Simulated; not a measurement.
Pm V, configuration [Kr] 4d10 4f3 5s2 5p4 5f2 (not the ground configuration).

All-electron calculation, Dirac Kohn-Sham, PBE, spin-unpolarised, spherical densities, finite nucleus; open shells fill j = l - 1/2 first; Fermi nuclear charge, rms radius 4.962 fm. Program: a radial shooting solver on a logarithmic mesh with Libxc functionals.

Energy parts (Ry):
total: -20040.0388
kinetic: 21669.7091
electron-nucleus: -48769.2998
Hartree: 7513.9189
exchange-correlation: -454.3669

Orbitals (lengths in bohr, moments of r in powers of bohr; <r^-3> diverges for s and p1/2):
[
 {"orbital": "1s1/2", "occ.": "2", "eigenvalue (Ry)": "-3310.390", "<r^-3>": "-", "small-component weight": "5.13e-02"},
 {"orbital": "2s1/2", "occ.": "2", "eigenvalue (Ry)": "-542.0717", "<r^-3>": "-", "small-component weight": "1.12e-02"},
 {"orbital": "2p1/2", "occ.": "2", "eigenvalue (Ry)": "-513.6010", "<r^-3>": "-", "small-component weight": "1.13e-02"},
 {"orbital": "2p3/2", "occ.": "4", "eigenvalue (Ry)": "-472.4292", "<r^-3>": "8409", "small-component weight": "1.05e-02"},
 {"orbital": "3s1/2", "occ.": "2", "eigenvalue (Ry)": "-122.0885", "<r^-3>": "-", "small-component weight": "3.50e-03"},
 {"orbital": "3p1/2", "occ.": "2", "eigenvalue (Ry)": "-109.8784", "<r^-3>": "-", "small-component weight": "3.44e-03"},
 {"orbital": "3p3/2", "occ.": "4", "eigenvalue (Ry)": "-101.6006", "<r^-3>": "1742", "small-component weight": "3.24e-03"},
 {"orbital": "3d3/2", "occ.": "4", "eigenvalue (Ry)": "-80.37184", "<r^-3>": "289.2", "small-component weight": "3.12e-03"},
 {"orbital": "3d5/2", "occ.": "6", "eigenvalue (Ry)": "-78.57865", "<r^-3>": "260.1", "small-component weight": "3.06e-03"},
 {"orbital": "4s1/2", "occ.": "2", "eigenvalue (Ry)": "-28.11840", "<r^-3>": "-", "small-component weight": "1.11e-03"},
 {"orbital": "4p1/2", "occ.": "2", "eigenvalue (Ry)": "-23.45938", "<r^-3>": "-", "small-component weight": "1.04e-03"},
 {"orbital": "4p3/2", "occ.": "4", "eigenvalue (Ry)": "-21.63052", "<r^-3>": "386.1", "small-component weight": "9.66e-04"},
 {"orbital": "4d3/2", "occ.": "4", "eigenvalue (Ry)": "-13.94773", "<r^-3>": "54.34", "small-component weight": "8.15e-04"},
 {"orbital": "4d5/2", "occ.": "6", "eigenvalue (Ry)": "-13.61803", "<r^-3>": "48.36", "small-component weight": "7.97e-04"},
 {"orbital": "4f5/2", "occ.": "3", "eigenvalue (Ry)": "-4.68123", "<r^-3>": "7.054", "small-component weight": "4.95e-04"},
 {"orbital": "4f7/2", "occ.": "0", "eigenvalue (Ry)": "-4.63691", "<r^-3>": "6.865", "small-component weight": "4.89e-04"},
 {"orbital": "5s1/2", "occ.": "2", "eigenvalue (Ry)": "-7.03525", "<r^-3>": "-", "small-component weight": "2.77e-04"},
 {"orbital": "5p1/2", "occ.": "2", "eigenvalue (Ry)": "-5.63004", "<r^-3>": "-", "small-component weight": "2.36e-04"},
 {"orbital": "5p3/2", "occ.": "2", "eigenvalue (Ry)": "-5.30503", "<r^-3>": "68.81", "small-component weight": "2.20e-04"},
 {"orbital": "5f5/2", "occ.": "2", "eigenvalue (Ry)": "-1.52571", "<r^-3>": "0.6258", "small-component weight": "6.20e-05"},
 {"orbital": "5f7/2", "occ.": "0", "eigenvalue (Ry)": "-1.52180", "<r^-3>": "0.6158", "small-component weight": "6.18e-05"}
]

The highest occupied level is 5f5/2 at -20.758 eV. The configuration is held as typed, so some empty levels lie below it. Summed over all electrons, <r^2> = 49.23 bohr^2, which gives a Langevin (diamagnetic) susceptibility term of -39 x 10^-6 cm^3/mol. The electron density at the nucleus is 4.928e+05 e/bohr^3.

Cost: the run behind this took 0.13 s on one thread (processor not recorded).
